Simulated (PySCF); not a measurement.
**PBE0 beside CCSD(T) along the alkali metals: bonds to At**

PBE0 and CCSD(T) in PySCF with def2-SVP on every atom (core potentials on Rb, Cs, At), for the lowest determinant that a PBE0 search found; no spin–orbit coupling.

```tsv
molecule	state (unpaired electrons)	PBE0 Re (Å)	PBE0 ωe (cm⁻¹)	PBE0 De (eV)	CCSD(T) Re (Å)	CCSD(T) ωe (cm⁻¹)	CCSD(T) De (eV)
NaAt	singlet (closed shell)	2.801	236	2.98	?	?	?
KAt	singlet (closed shell)	3.157	168	3.13	3.216	163	2.95
RbAt	singlet (closed shell)	3.315	120	3.13	3.351	120	2.87
CsAt	singlet (closed shell)	3.471	101	3.26	3.527	100	2.99
```

(1) Estimate the CCSD(T) values of NaAt by adding the mean shift from PBE0 to CCSD(T) of the other rows, and compare with the calculation.

(2) What are the mean differences of PBE0 from CCSD(T) over the whole series?

In a basis of this size CCSD(T) is itself not converged; it tends to give bonds that are too long and too weak.

Correlated steps freeze the inner cores (4 to 9 orbitals); shallow outer-core shells are correlated. Correlated levels converge slowly with the basis: in double zeta they bind strong bonds too weakly, by up to about 1 eV, and carry superposition errors of some tenths. These are scalar-relativistic numbers at best; spin–orbit coupling would shift them, the dissociation energy most. Where the molecule has an RHF reference, its open-shell atoms are computed with UHF.

Answers

(1) The mean shifts are +5.0 pm, -2 cm⁻¹ and -0.24 eV, which give 2.851 Å, 234 cm⁻¹ and 2.74 eV. CCSD(T)/def2-SVP gives Re = 2.842 Å, ωe = 231 cm⁻¹, De = 2.87 eV.

(2) Re -4.8 pm, ωe +3 cm⁻¹, De +0.20 eV.
